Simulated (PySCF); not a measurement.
One of the candidates below gave these computed data.

All candidates are C8H11N.

* 13C NMR: chemical shifts (computed TMS as zero) by class: 151.5 (1 C), 135.7 (1 C), 133.2 (1 C), 124.9 (1 C), 121.9 (1 C), 112.0 (1 C), 32.3 (1 C), 20.3 (1 C) ppm [GIAO PBE0/pcSseg-1]
* Rotational structure: rotational constants A, B, C: 2.486, 1.526, 0.958 GHz [GFN2-xTB]
* NMR, other nuclei: isotropic shieldings of nuclei other than C and H, by class: 193 (1 N) ppm [GIAO PBE0/pcSseg-1]
* 1H NMR: chemical shifts (computed TMS as zero) by class: 7.45 (1 H), 7.37 (1 H), 6.93 (1 H), 6.62 (1 H), 3.00 (3 H), 2.91 (1 H), 2.16 (3 H) ppm [GIAO PBE0/pcSseg-1]
* Dipole: 2.01 D [PBE0/pcSseg-1]

Gas-phase values; electronic properties from PySCF, density fitting. Levels stand in brackets. Isolated species at its GFN2-xTB geometry (one conformer only). Each NMR value is the plain mean over a class of atoms that symmetry, rotation or inversion makes alike.

**Question.** Which candidate is it?
A. `CCc1ccccc1N`
B. `CNc1ccccc1C`
C. `N#C[C@]12CCC[C@H](C1)C2`

**Answer.** B. It is `CNc1ccccc1C`. Numbering: `[CH3:1][NH:2][c:3]1[cH:4][cH:5][cH:6][cH:7][c:8]1[CH3:9]`. Its formula, C8H11N, gives 4 degrees of unsaturation: 1 ring and 3 π bonds in the structure found (Kekulé form). 8 carbons fall into 8 classes; from least to most shielded: aromatic carbon bearing nitrogen [C3] (151.5 ppm), aromatic CH carbon [C7] (135.7 ppm), aromatic CH carbon [C5] (133.2 ppm), substituted aromatic carbon [C8] (124.9 ppm), aromatic CH carbon [C6] (121.9 ppm), aromatic CH carbon [C4] (112.0 ppm), N-methyl carbon [C1] (32.3 ppm), benzylic-type carbon [C9] (20.3 ppm). Hydrogen classes from least to most shielded: 1 H on an aromatic CH carbon, C5 (7.45 ppm), 1 H on an aromatic CH carbon, C7 (7.37 ppm), 1 H on an aromatic CH carbon, C6 (6.93 ppm), 1 H on an aromatic CH carbon, C4 (6.62 ppm), 3 H on an N-methyl carbon, C1 (3.00 ppm), 1 H on an aniline-type nitrogen, N2 (2.91 ppm), 3 H on a benzylic-type carbon, C9 (2.16 ppm). The other shieldings belong to: 193 ppm, aniline-type nitrogen [N2]. By its constants the optimised geometry is an asymmetric top.

The others, at the same levels:
- `CCc1ccccc1N` fails: its computed 13C shifts are 149.0 (1 C), 135.6 (1 C), 133.0 (1 C), 131.0 (1 C), 122.9 (1 C), 118.3 (1 C), 29.5 (1 C), 17.7 (1 C) ppm, 1H shifts are 7.32 (1 H), 7.30 (1 H), 6.91 (1 H), 6.73 (1 H), 3.42 (2 H), 2.57 (2 H), 1.10 (3 H) ppm and rotational constant A is 2.627 GHz (against 2.486 GHz).
- `N#C[C@]12CCC[C@H](C1)C2` fails: it has 7 carbon classes against 8; its computed 13C shifts are 128.4 (1 C), 38.5 (2 C), 35.9 (1 C), 32.2 (1 C), 32.0 (1 C), 29.3 (1 C), 18.9 (1 C) ppm, 1H shifts are 2.32 (2 H), 2.18 (1 H), 2.06 (2 H), 1.88 (2 H), 1.82 (2 H), 1.57 (2 H) ppm and rotational constant A is 3.383 GHz (against 2.486 GHz).

Each candidate is one conformer, not necessarily the lowest. Dipoles, sizes and rotational constants follow the conformer. The torsions of the flexible species, by atom-mapped SMILES:
- `[CH3:1][NH:2][c:3]1[cH:4][cH:5][cH:6][cH:7][c:8]1[CH3:9]`: C1–N2–C3–C4 -14°
- `[CH3:1][CH2:2][c:3]1[cH:4][cH:5][cH:6][cH:7][c:8]1[NH2:9]`: C1–C2–C3–C4 -94°, H–N9–C8–C7 18°, H–N9–C8–C7 156°

The conformers of `N#C[C@]12CCC[C@H](C1)C2` aren't listed.

Cost: 3 timed runs behind this (PBE0/pcSseg-1 NMR shielding; inputs of 20 atoms) took 33 to 70 s of wall time each, on one thread of Arm Neoverse V2 (where recorded). Some hosts were shared with other jobs, which can slow a run.
